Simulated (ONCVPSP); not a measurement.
## Cutoff test, Ac, ONCV

```json
{"Element": "actinium (Ac)", "Generator": "ONCVPSP 4.0.1", "Type": "optimised norm-conserving Vanderbilt (ONCV)", "Functional": "LDA (Perdew-Zunger)", "Relativity": "scalar-relativistic", "Frozen core": "[Xe] 4f14 5d10", "Valence charge": "11", "Reference configuration": "6s2 6p6 6d1 7s2", "Partial waves": "6s+7s: rc 2.50 bohr, ncon 4, nbas 7, qcut 6.1 1/bohr, 2 projectors; 6p: rc 3.15 bohr, ncon 3, nbas 7, qcut 5.6 1/bohr, 2 projectors, debl 3.6 Ha; 6d: rc 4.00 bohr, ncon 5, nbas 10, qcut 3.8 1/bohr, 2 projectors, debl 2.4 Ha; f scattering state at 0.17 Ha: rc 4.15 bohr, ncon 4, nbas 7, qcut 3.1 1/bohr, 2 projectors, debl 1.8 Ha", "Local potential": "polynomial inside 2.45 bohr (lpopt 1, dvloc0 0 Ha)", "Core correction": "Teter function, fcfact 2.5, rcfact 1.3"}
```

In the f channel the program set the typed energies aside and used -0.004, 1.796 Ha.

**Question.** For each optimised wave give the share of its norm inside rc, the residual kinetic energy above qcut (Ha) and the cutoffs (Ha) for errors of 10, 1, 0.1 and 0.01 mHa per electron.

**Answer.**

```
         wave  norm inside rc  residual KE  10 mHa  1 mHa  0.1 mHa     0.01 mHa
           6s           0.949      8.0e-08     8.2   10.9     13.1         15.0
           7s           0.076      2.8e-08     6.7   10.0     12.6         14.6
           6p           0.945      2.0e-09     3.0    7.3      9.8         11.4
p projector 2           0.140      1.3e-07     6.6   10.2     12.3         13.4
           6d           0.689      3.1e-08     2.7    3.8      4.8          5.7
d projector 2           0.196      5.8e-05     4.3    5.8      7.2          9.4
f projector 1           0.910      5.5e-03     4.6   10.3     15.9  not reached
f projector 2           0.253      1.7e-01    14.3   17.3     24.8         38.6
```

The occupied waves need 11 Ha and 13 Ha for 1 and 0.1 mHa. 1 of 4 tests not solved or not reliable.

The ONCVPSP run behind this took 5.8 s of wall time on one thread (processor not recorded).
